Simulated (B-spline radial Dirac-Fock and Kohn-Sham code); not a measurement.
**Conversion-electron coefficients: Pa, 879 keV**

Z = 91 (protactinium), transition energy 879 keV. Level of theory: a Dirac-Hartree-Slater potential of the neutral atom with a Latter tail (no hole, which puts coefficients of high multipoles low close above an edge), finite nucleus with surface currents; a B-spline atomic structure program. Subshells that would emit electrons below 1 keV are left out.

The run's input, task.json:

```json
{"items": [{
  "Z": 91,
  "q": 0,
  "cfg": [[1, 0, 2], [2, 0, 2], [2, 1, 6], [3, 0, 2], [3, 1, 6], [3, 2, 10], [4, 0, 2], [4, 1, 6], [4, 2, 10], [4, 3, 14], [5, 0, 2], [5, 1, 6], [5, 2, 10], [5, 3, 2], [6, 0, 2], [6, 1, 6], [6, 2, 1], [7, 0, 2]],
  "A": 231,
  "rrms": 5.6995,
  "do": "conversion",
  "gamma": [879.0],
  "edges": {"K": 112601.0, "L1": 21105.0, "L2": 20314.0, "L3": 16733.0, "M1": 5367.0, "M2": 5001.0, "M3": 4174.0, "M4": 3611.0, "M5": 3442.0, "N1": 1387.0, "N2": 1224.0, "N3": 1007.0, "N4": 743.0, "N5": 708.0, "N6": 371.0, "N7": 360.0, "O1": 310.0, "O2": 232.0, "O3": 187.0, "O4": 94.0, "O5": 94.0}
}]}
```

Launch: `python xray2_run.py task.json out`

```
subshell  electron energy (keV)        E2        E3        M2        M3        M5
       K                 766.40    0.0101    0.0226    0.0938     0.168     0.501
      L1                 857.89   0.00166   0.00457    0.0177    0.0366     0.149
      L2                 858.69  0.000813   0.00434   0.00273   0.00758    0.0481
      L3                 862.27  0.000167  0.000559  0.000293   0.00229    0.0419
      M1                 873.63  0.000395   0.00113   0.00429   0.00909    0.0389
      M2                 874.00  0.000218   0.00118  0.000740   0.00208    0.0136
      M3                 874.83  4.72e-05  0.000160  8.44e-05  0.000679    0.0129
      M4                 875.39  5.37e-07  2.16e-06  1.23e-06  1.15e-05  0.000322
      M5                 875.56  3.23e-07  1.14e-06  2.40e-07  1.14e-06  0.000112
      N1                 877.61  0.000108  0.000311   0.00117   0.00250    0.0109
      N2                 877.78  5.94e-05  0.000323  0.000202  0.000570   0.00375
      N3                 877.99  1.28e-05  4.36e-05  2.30e-05  0.000187   0.00359
      N4                 878.26  1.65e-07  6.67e-07  3.80e-07  3.56e-06  0.000100
      N5                 878.29  9.84e-08  3.48e-07  7.32e-08  3.51e-07  3.51e-05
      N6                 878.63  1.37e-10  5.28e-10  1.17e-10  7.44e-10  9.52e-08
      N7                 878.64  2.27e-10  5.21e-10  1.65e-10  3.50e-10  1.25e-08
   total                           0.0136    0.0355     0.121     0.230     0.829
```

Q: For a pure E2 transition, what fraction of decays emits a photon?

A: 1/(1 + α) = 0.987 with the total α = 0.0136; the total includes the outer subshells that are not listed.

Values without a named source are computed, but for edge energies of neutral atoms, which are taken from tables.
